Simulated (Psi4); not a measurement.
CH$_{3}$S, charge -1, singlet, as the mercaptomethyl anion HS–CH$_{2}$⁻ (one H on sulfur; not the isomer methanethiolate, CH$_{3}$–S⁻), at a GFN2-xTB geometry (a gas-phase anion, which may not be bound at this level), atoms displaced at random by about 0.02 Å a coordinate.

Here is a job for Psi4.
```
memory 2 GB

molecule {
-1 1
  C    -0.19266074    1.18120847    0.00856631
  S    -0.04569716   -0.55648016    0.00655498
  H     1.29484197   -1.15840736    0.02319808
  H     0.27928710    1.57838419    0.92953212
  H     0.32027908    1.60407081   -0.87879219
}

set basis def2-sv(p)

optimize('b3lyp')
print_variables()
```

Task: What does this run give for the total energy at the end of the optimisation, number of basis functions, nuclear repulsion energy?

Result: 
The total energy at the end of the optimisation is -437.8895 Eh, the number of basis functions comes out as 38 and the nuclear repulsion energy comes out as 49.4871 Eh.

A gas-phase anion may not be bound at this level; its values then depend on the basis.
